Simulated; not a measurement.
`C=[C]([GaH2])[GaH][F]` + H₂S → `[F][GaH][SH]` + `C=[CH][GaH2]` at 700 K and 1 bar (ligand exchange at a Ga–C bond).

Gas-phase electronic energies from the program, PBE0-D4/def2-TZVP geometries. CCSD(T)/CBS adds triple-zeta CCSD(T) − MP2 to the extrapolated MP2 energy (def2 sets, frozen cores). This one scheme is used for every species. For Ga outer-core shells are correlated without core-valence functions, which leaves a few kJ/mol of doubt a bond. Scalar relativity is left out up to krypton. Each species was taken in one conformer, which may not be the lowest.

```json
{"species": "`C=[C]([GaH2])[GaH][F]`", "CCSD(T)/CBS energy (Eh)": "-4026.78419", "H − E (kJ/mol)": "227.9", "S (J/(mol·K))": "516.7"}
{"species": "H₂S", "CCSD(T)/CBS energy (Eh)": "-398.97279", "H − E (kJ/mol)": "64.8", "S (J/(mol·K))": "236.9"}
{"species": "`[F][GaH][SH]`", "CCSD(T)/CBS energy (Eh)": "-2422.78377", "H − E (kJ/mol)": "96.6", "S (J/(mol·K))": "372.8"}
{"species": "`C=[CH][GaH2]`", "CCSD(T)/CBS energy (Eh)": "-2003.00582", "H − E (kJ/mol)": "201.1", "S (J/(mol·K))": "382.4"}
```

H − E and S are ideal-gas, rigid-rotor, harmonic terms from PBE0-D4/def2-TZVP, for one conformer and one mirror image of each species. 1 Eh = 2625.50 kJ/mol, R = 8.31446 J/(mol·K).

Task: By hand: ΔE, ΔH, ΔS and ΔG.

Result: ΔE = (-2422.78377) + (-2003.00582) − (-4026.78419) − (-398.97279) = -0.03261 Eh = -85.6 kJ/mol. Δ(H − E) = 96.6 + 201.1 − 227.9 − 64.8 = 5.0, so ΔH = -80.6 kJ/mol. ΔS = 372.8 + 382.4 − 516.7 − 236.9 = 1.6 J/(mol·K). ΔG = -80.6 − 700 × (1.6)/1000 = -81.7 kJ/mol.

Task: By hand: the equilibrium constant, and the temperature at which ΔG would vanish if ΔH and ΔS stayed fixed.

Result: log₁₀ K = −ΔG/(RT ln 10) = 6.1. ΔH and −TΔS have one sign here, so there is no such temperature. One of them is within its doubt of zero, so this could turn.

The number of gas molecules stays the same, so ΔS is small and ΔH decides. A doubt of 5 kJ/mol in ΔE shifts log₁₀ K by 0.4 here. Other conformers and mirror images would add mixing entropy, several J/(mol·K) or more a flexible species. Modes under 60 cm⁻¹, often nearly free rotors, make the harmonic entropy too high. These are equilibria of isolated gas molecules and say nothing of rates. Largest T1 diagnostic: 0.014 (customary marks: 0.02 for closed shells, 0.045 for open ones).

Wall times of runs on species here (3 to 10 atoms): PBE0-D4/def2-TZVP relaxation (4 runs), 0.6 to 23 s each on 2 to 4 threads, plus one NVIDIA H100 GPU for one of the runs; PBE0-D4/def2-TZVP vibrational analysis (4 runs), 2.9 to 77 s each on 2 to 4 threads, plus one NVIDIA H100 GPU for one of the runs. They ran on AMD EPYC 7R13 or Arm Neoverse V2 (where recorded). Some hosts and some GPUs were shared, so the times are rough. The program was a development build.
